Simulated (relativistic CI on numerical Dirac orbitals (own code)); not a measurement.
Calculated at this level of theory: Dirac-Coulomb-Breit CI, orbitals from a KLI potential per configuration, model QED (radiative potential, 1s self-energy scaled to tabulated hydrogen-like ionisation energies), unscaled Slater integrals (own radial code, finite nucleus).

The strongest absorption lines from the ground level of an ion, among the configurations computed and to levels below about 2710 eV (vacuum wavelength in Å, gf): 4.6138 (0.082), 4.6279 (0.7), 4.6310 (0.47), 4.6441 (0.33), 4.6480 (0.08), 20.737 (1.9), 21.884 (1.3), 22.815 (0.12).

(1) Which ion is it?
A. At LIX
B. At LXI
C. At LXIII
D. Re LI

Results:

(1) B. At LXI has 25 electrons and the ground level 3s2 3p6 3d7 4F_9/2; the strongest line goes to 3s2 3p5 3d8 4D°_7/2. The pattern of lines fixes the number of electrons, and along that sequence the line energies rise steadily with the charge (about as its square where n changes within one kind of shell, about linearly where n is kept but much faster in heavy ions where fine structure, which grows about as Z⁴, sets the gap, and irregularly where shells cross), which fixes Z. Configurations outside the model, such as inner-shell arrays, can give stronger lines. At this charge energies of transitions that change n are usually good to better than 1 %, and those within a shell (Δn = 0) to a few per cent.

LS names give the leading component of a level, which can be under half, so a name can repeat, a term be missing and a line seem to break the LS rules.

The calculation behind this took 1 s of wall time on one thread (processor not recorded).
